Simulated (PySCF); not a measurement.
Cm(52+): ionisation energy

Cm(52+) [Kr] 4d8 (3F) → Cm(53+) [Kr] 4d7 (4F), as a difference of total energies. Computed with PySCF 2.14 in an even-tempered Gaussian basis (18 s from 7.2 bohr⁻², ratio 2.5; 14 p from 9.3 bohr⁻², ratio 2.5; 8 d from 9.3 bohr⁻², ratio 2.5; 4 f from 44 bohr⁻², ratio 2.7; 3 g from 65 bohr⁻², ratio 2.7), with the spin-free X2C one-electron Hamiltonian (Gaussian nucleus). The calculations carry no spin-orbit coupling.

```csv
method,ionisation energy (eV)
UHF,3152.9
BHandHLYP,3154.5
M06-2X,3156.1
```

Spin-orbit coupling is strong in these open shells (close to jj coupling). The scalar numbers leave it out and a first-order estimate fails, so it can dominate the gap to the real levels.

Breit and QED terms and the two-electron picture change are absent.

For comparison: 3125 ± 4 eV (theoretical estimate listed by NIST; NIST Atomic Spectra Database, ionization energies).
